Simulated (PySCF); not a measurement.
Deuteron quadrupole couplings in diacetone alcohol

Diacetone alcohol, C6H12O2.
Z-matrix (Å and degrees, PBE0-D3(BJ)/def2-SVP geometry), rows numbered from 1:
```
C 
C   1  1.5031
O   2  1.2148  1  121.12
C   2  1.5119  1  117.00  3   179.23
C   4  1.5405  2  114.90  1   155.41
C   5  1.5212  4  109.45  2   173.94
C   5  1.5311  4  110.40  2   -64.50
O   5  1.4072  4  109.76  2    57.52
H   1  1.1009  2  110.90  3  -131.72
H   1  1.0969  2  110.22  3    -8.98
H   1  1.1026  2  108.97  3   111.07
H   4  1.1062  2  105.72  1   -85.02
H   4  1.1022  2  109.78  1    28.97
H   6  1.1000  5  110.17  4   -59.02
H   6  1.1003  5  111.60  4    62.16
H   6  1.0997  5  109.44  4  -177.54
H   7  1.1015  5  111.82  4   -60.78
H   7  1.0996  5  109.28  4   179.08
H   7  1.1005  5  110.96  4    60.44
H   8  0.9711  5  105.66  4   -52.27
```

Level: PBE0/pcSseg-1 (PySCF, non-relativistic); Q(2H) = 0.00286 b; rigid geometry, the same for H and D, with no vibrational averaging.

Question: Rank these positions by the coupling χzz of a deuteron there, largest first.
A. H16 (methyl hydrogen)
B. H20 (hydroxyl hydrogen)
C. H13 (methylene hydrogen)

Answer: B (272 kHz), A (197 kHz), C (191 kHz).

Give the electric field gradient Vzz (the principal value of largest size), its asymmetry and the 2H coupling at each hydrogen.

| atom | bonded to | bond length (Å) | Vzz (au) | η | χzz (kHz) |
| --- | --- | --- | --- | --- | --- |
| H9 | C1 | 1.101 | 0.2898 | 0.03 | 195 |
| H10 | C1 | 1.097 | 0.2940 | 0.01 | 198 |
| H11 | C1 | 1.103 | 0.2877 | 0.03 | 193 |
| H12 | C4 | 1.106 | 0.2800 | 0.04 | 188 |
| H13 | C4 | 1.102 | 0.2848 | 0.05 | 191 |
| H14 | C6 | 1.100 | 0.2926 | 0.03 | 197 |
| H15 | C6 | 1.100 | 0.2926 | 0.03 | 197 |
| H16 | C6 | 1.100 | 0.2927 | 0.03 | 197 |
| H17 | C7 | 1.101 | 0.2914 | 0.02 | 196 |
| H18 | C7 | 1.100 | 0.2934 | 0.02 | 197 |
| H19 | C7 | 1.100 | 0.2894 | 0.02 | 194 |
| H20 | O8 | 0.971 | 0.4047 | 0.16 | 272 |

Average by the element that carries the hydrogen.

on C: 195 kHz over 11 positions, mean bond length 1.101 Å; on O: 272 kHz over 1 position, mean bond length 0.971 Å.

How does χzz go with the bond length over the 11 C–H bonds?

A straight-line fit has a slope of -11.4 kHz for each 0.01 Å, with a correlation coefficient of -0.91, over lengths from 1.097 to 1.106 Å. The longer bonds have the smaller couplings here.

Give the 2H NMR doublet splittings at H11 for a magnetic field along the z, y and x axes of the gradient: 3χ/2, 3χ(1 + η)/4, 3χ(1 − η)/4.

With |χ| = 193.3 kHz and η = 0.033: 290, 150 and 140 kHz, to first order and without motion.

One conformer (not necessarily the lowest) at the PBE0-D3(BJ)/def2-SVP geometry, without solvent, vibrations or thermal averaging. A larger basis could move these couplings by a tenth or more.

Timing: the PBE0/pcSseg-1 NMR shielding run behind this (20 atoms in its input) needed 28 s on one thread (processor not recorded).
